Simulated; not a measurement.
Program: an electronic-structure code. Geometries: PBE0-D4/def2-TZVP. ΔE: electronic, gas phase. CCSD(T)/CBS adds triple-zeta CCSD(T) − MP2 to the extrapolated MP2 energy (def2 sets, frozen cores). For Se outer-core shells are correlated without core-valence functions, which leaves a few kJ/mol of doubt a bond. Scalar relativity is left out up to krypton. Each species was taken in one conformer, which may not be the lowest.

Consider the redistribution: `C[SiH2][Se][Se]C` + `C#CC[SiH3]` → `C#CC[SiH2]C` + `C[Se][Se][SiH3]`.

`C[SiH2][Se][Se]C`:

Cartesian coordinates in Å:
```
C -0.284 2.007 1.241
Si -1.235 0.770 0.226
Se -0.954 -1.369 0.989
Se 1.327 -1.450 0.496
C 1.229 -2.061 -1.349
H -0.411 3.013 0.831
H -0.632 2.005 2.276
H 0.779 1.761 1.230
H -0.812 0.818 -1.200
H -2.702 1.015 0.303
H 0.753 -3.038 -1.391
H 0.684 -1.338 -1.952
H 2.260 -2.134 -1.699
```

`C#CC[SiH3]`:

```xyz
10

C     1.239   -2.018    0.145
C     0.996   -0.845    0.055
C     0.638    0.551   -0.052
Si   -1.242    0.768   -0.046
H     1.470   -3.054    0.224
H     1.061    1.122    0.781
H     1.039    0.983   -0.974
H    -1.803    0.234    1.220
H    -1.833    0.044   -1.198
H    -1.565    2.216   -0.155
```

`C#CC[SiH2]C`:

```xyz
13

C     0.143   -0.273    2.631
C     0.184   -0.787    1.545
C     0.239   -1.339    0.211
Si    0.538    0.027   -1.071
C    -0.790    1.332   -0.963
H     0.107    0.163    3.601
H    -0.697   -1.853   -0.031
H     1.041   -2.080    0.132
H     1.881    0.615   -0.822
H     0.545   -0.612   -2.417
H    -1.773    0.910   -1.184
H    -0.819    1.757    0.042
H    -0.600    2.140   -1.673
```

`C[Se][Se][SiH3]`:

Z-matrix (Å, degrees):
```
C
Se 1 1.946
H 1 1.088 2 110.0
H 1 1.087 2 110.0 3 122.5
H 1 1.091 2 106.0 3 -118.6
Se 2 2.335 1 99.4 3 -61.0
Si 6 2.281 2 93.6 1 88.4
H 7 1.482 6 110.5 2 63.2
H 7 1.487 6 107.1 2 -176.8
H 7 1.485 6 109.8 2 -57.9
```

| species | MP2/CBS(def2) energy (Eh) |
| --- | --- |
| `C[SiH2][Se][Se]C` | -5171.37074 |
| `C#CC[SiH3]` | -406.70569 |
| `C#CC[SiH2]C` | -445.96718 |
| `C[Se][Se][SiH3]` | -5132.10761 |

(1) Work out ΔE.

Largest T1 diagnostic among the species: 0.012.

## Answers

(1) ΔE = (-445.96718) + (-5132.10761) − (-5171.37074) − (-406.70569) = 0.00164 Eh = +4.3 kJ/mol. CCSD(T)/CBS gives +3.6 kJ/mol.

Wall times of runs on species here (10 to 13 atoms): PBE0-D4/def2-TZVP relaxation (4 runs), 8 to 38 s each on 2 to 4 threads, plus one NVIDIA H100 GPU for one of the runs; PBE0-D4/def2-TZVP vibrational analysis (3 runs), 1.9 to 3 min each on 2 to 4 threads, plus one NVIDIA H100 GPU for one of the runs. They ran on AMD EPYC 9R14 or Arm Neoverse V1 (where recorded). Some hosts and some GPUs were shared, so the times are rough. The program was a development build.
